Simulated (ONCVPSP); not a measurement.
## An odd input for ONCVPSP 4.0.1 (uranium)

Command:

```bash
oncvpspr.x < U.dat > U.out
```

Input:

```
# ATOM AND REFERENCE CONFIGURATION
# atsym  z   nc   nv     iexc    psfile
  U 92.00   13    6  -116133      upf
#
#   n    l    f
    1    0    2.00
    2    0    2.00
    2    1    6.00
    3    0    2.00
    3    1    6.00
    3    2   10.00
    4    0    2.00
    4    1    6.00
    4    2   10.00
    4    3   14.00
    5    0    2.00
    5    1    6.00
    5    2   10.00
    5    3    3.00
    6    0    2.00
    6    1    6.00
    6    2    1.00
    7    0    1.75
    7    1    0.25
#
# PSEUDOPOTENTIAL AND OPTIMIZATION
# lmax
    3
#
#   l,   rc,      ep,       ncon, nbas, qcut
    0    2.70    0.00    3    6   25.00
    1    2.55    0.00    3    7    6.50
    2    3.00    0.00    4    7    2.80
    3    1.80    0.00    4    9   10.60
#
# LOCAL POTENTIAL
# lloc, lpopt,  rc(5),   dvloc0
    4    5    1.65    1.00
#
# VANDERBILT-KLEINMAN-BYLANDER PROJECTORs
# l, nproj, debl
    0    2    1.60
    1    2    2.40
    2    2    2.30
    3    2    0.90
#
# MODEL CORE CHARGE
# icmod, fcfact, rcfact
    0    0.00    0.00
#
# LOG DERIVATIVE ANALYSIS
# epsh1, epsh2, depsh
   -3.00    5.00    0.02
#
# OUTPUT GRID
# rlmax, drl
    6.00    0.01
#
# TEST CONFIGURATIONS
# ncnf
    4
# nvcnf
#   n    l    f
    6
    5    3    3.00
    6    0    2.00
    6    1    6.00
    6    2    1.00
    7    0    2.00
    7    1    0.00
#
    6
    5    3    3.00
    6    0    2.00
    6    1    6.00
    6    2    1.00
    7    0    1.00
    7    1    0.00
#
    6
    5    3    3.00
    6    0    2.00
    6    1    6.00
    6    2    1.00
    7    0    0.00
    7    1    0.00
#
    6
    5    3    3.00
    6    0    2.00
    6    1    6.00
    6    2    1.50
    7    0    1.50
    7    1    0.00
#
```

This is an input that runs to its end, with one change: qcut of l = 0 set to 25.00. The unchanged file is no sound one. Note: no bound ghost flagged; GHOST(+) flagged for s at 18.0 eV, p3/2 at 110.1 eV.

Q: How does the run end?

A: The program stops during the generation: "ERROR pspot: first pseudo wave function has node, program will stop".

```
Begin loop to  construct optimized pseudo wave functions
and semi-local pseudopoentials for all angular momenta

Calculating optimized projector #   1

 for l=   0

    Fraction of norm inside rc  0.985190
    Optimizing pswf for qcut=  25.00 a_B^-1,  ecut= 312.50 Ha
    Residual kinetic energy error= -6.47-310 Ha
 ERROR pspot:  first pseudo wave function has node,          program will stop
 ERROR pspot: try changing psp parameters for this l
```

Cost: of two timed runs behind this (1 unconverged or failed), the shorter lasted 0.3 s of wall time and the longer 8.6 s, on one thread (processor not recorded).
